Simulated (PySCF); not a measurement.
In(H)2(OH)(PH3) (H6InOP), SMILES P.[OH][InH2] (of its parts, which are bonded in the computed structure), neutral, multiplicity 1. Atoms are numbered in the order given.

```xyz
9

In     0.2099     0.6362     0.3838
H      0.1137     0.3636     2.0885
H      1.4043     1.4360    -0.5621
O     -1.5457     0.4119    -0.6406
H     -2.2921     0.2694    -0.0487
P      0.1972    -1.9394    -0.7798
H     -0.1427    -1.7452    -2.1402
H     -0.9830    -2.6124    -0.3772
H      1.0232    -3.0909    -0.9426
```

Geometry: PBE0-D3(BJ)/def2-SVP. The def2 effective core potentials stand for the cores of In; spin–orbit coupling is left out.

Method: M06-2X/def2-TZVPD (PySCF).

Mulliken values depend strongly on the basis, most of all with diffuse functions as here. ESP charges are fitted to the potential on shells at 1.4 to 2.0 van der Waals radii. Atomic charges (e):

```csv
atom,ESP fit,Mulliken
In1,0.72,0.76
H2,-0.25,-0.15
H3,-0.22,-0.16
O4,-0.75,-0.94
H5,0.34,0.33
P6,-0.08,-0.28
H7,0.11,0.17
H8,0.07,0.15
H9,0.06,0.13
```
